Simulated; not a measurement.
Reactions of CH3AlClFS (`C[S][Al]([F])[Cl]`).

Calculated with an electronic-structure code (gas phase, PBE0-D4/def2-TZVP geometries, no zero-point term in ΔE). CBS: MP2 limit from def2 TZ/QZ plus the TZ coupled-cluster correction, frozen cores. This one scheme is used for every species. DFT in def2-TZVPP. Triplets are unrestricted, without spin–orbit coupling. def2 core potentials past Kr. For Ge, Sn outer-core shells are correlated without core-valence functions, which leaves a few kJ/mol of doubt a bond. Scalar relativity is left out up to krypton. One conformer a species, not always the lowest.

```csv
reaction,CCSD(T)/CBS(def2) (kJ/mol)
`C[S][Al]([F])[Cl]` + NH₃ → `C[S][Al]([NH2])[F]` + HCl,?
`C[S][Al]([F])[Cl]` + CH₄ → `C[S][Al]([CH3])[F]` + HCl,?
`C[S][Al]([F])[Cl]` + HCl → `C[S][Al]([Cl])[Cl]` + H–F,17
`C[S][Al]([F])[Cl]` + H–F → `C[S][Al]([F])[F]` + HCl,-18
`C[S][Al]([F])[Cl]` + `C[O][GeH]([F])[F]` → `C[O][Al]([F])[Cl]` + `C[S][GeH]([F])[F]`,-25
`C[S][Al]([F])[Cl]` + H₂S → `[F][Al]([SH])[Cl]` + CH₃SH,-5
`C[S][Al]([F])[Cl]` → `[CH2]` (triplet) + `[F][Al]([SH])[Cl]`,416
`C[S][Al]([F])[Cl]` + `O[Si](O)(O)O` → `O[Si](O)(O)[O][Al]([F])[Cl]` + CH₃SH,-49
`C[S][Al]([F])[Cl]` + `[OH][Sn][SH]` → `C[S][Sn][OH]` + `[F][Al]([SH])[Cl]`,?
`C[S][Al]([F])[Cl]` + CH₄ → `C[S][Al]([CH3])[Cl]` + H–F,174
```

Problem. Fill in the missing values. (Estimate.)

Solution. The calculation gave: `C[S][Al]([F])[Cl]` + NH₃ → `C[S][Al]([NH2])[F]` + HCl: +70.9 kJ/mol; `C[S][Al]([F])[Cl]` + CH₄ → `C[S][Al]([CH3])[F]` + HCl: +161.0 kJ/mol; `C[S][Al]([F])[Cl]` + `[OH][Sn][SH]` → `C[S][Sn][OH]` + `[F][Al]([SH])[Cl]`: -3.9 kJ/mol.

Largest T1 diagnostic: 0.017, for `[OH][Sn][SH]`.

Wall times of runs on species here (2 to 11 atoms): PBE0-D4/def2-TZVPP single point (21 runs), 0.15 to 17 s each on 2 to 4 threads; PBE0-D4/def2-TZVP vibrational analysis (20 runs), 1.2 s to 4.4 min each on 2 to 4 threads, plus one NVIDIA H100 GPU for one of the runs. They ran on various AMD EPYC, Arm Neoverse and Intel Xeon processors (where recorded). Some hosts and some GPUs were shared, and the program was a development build.
